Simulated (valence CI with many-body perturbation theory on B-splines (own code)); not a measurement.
Results of a calculation; reference values are marked as such.
**Pa85+: what the settings do**

Level of theory: configuration interaction combined with many-body perturbation theory (CI+MBPT): four valence electrons over a frozen Dirac-Fock core [He], radial functions for each j: 6 s, 6 p, 5 d, 3 f, 1 g, with the one-electron correlation potential Σ1 (screened to all orders), the two-electron term Σ2, the three-electron term Σ3, Breit, model QED; selected single and double excitations, second order for the rest, scaled by the run's own slope (own B-spline code, finite nucleus).

No measured spectrum was set against this ion. As an estimate, large intervals hold to a few tenths of a per cent, small ones and those within an open d or f shell to about a per cent.

The reference run has the lowest level (2s^2 2p1/2^2) J=0 and an ionisation energy of 30230.9 eV. Its largest variational space holds 7316 state functions.

Levels are named by their leading jj configuration (3d3/2^4 stands for four electrons in 3d with j = 3/2), which in mixed levels can hold well under half, so a name can repeat and another be missing. Letters in brackets count levels of one name in rising energy.

Reference levels: (2s^2 2p1/2 2p3/2) J=1 3779.4, (2s^2 2p1/2 2p3/2) J=2 3796.2, (2s 2p1/2^2 2p3/2) J=2 4212.6, (2s 2p1/2^2 2p3/2) J=1 4330.3, (2s^2 2p3/2^2) J=2 7622.7, (2s^2 2p3/2^2) J=0 7708.7, (2s 2p1/2 2p3/2^2) J=2 [a] 7958.5, (2s 2p1/2 2p3/2^2) J=3 8004.9, (2s 2p1/2 2p3/2^2) J=0 8100.6, (2s 2p1/2 2p3/2^2) J=1 [a] 8130.3, (2s 2p1/2 2p3/2^2) J=2 [b] 8135.5, (2s 2p1/2 2p3/2^2) J=1 [b] 8142.3 eV.

**Question.** Rank these changes by the mean size of the shift of these levels, smallest first.
A. highest l with Σ1, explicit Σ2 and valence Breit (higher l get mean screening factors) 3 → 1
B. correlating orbitals by l 3 3 3 2 1 → 4 4 0 0 0; Breit term on → off; QED terms on → off
C. box radius (bohr) 0.6787 → 0.99
D. correlating orbitals by l 3 3 3 2 1 → 2 2 1 1 0; natural orbitals for correlation on → off

**Answer.** C (15 cm⁻¹), A (680 cm⁻¹), D (8800 cm⁻¹), B (700000 cm⁻¹).

Cost: 5 timed runs behind this took 3.9 to 6.3 s of wall time each (median 4.4 s), on one thread of Arm Neoverse V1. The hosts were shared with other jobs.
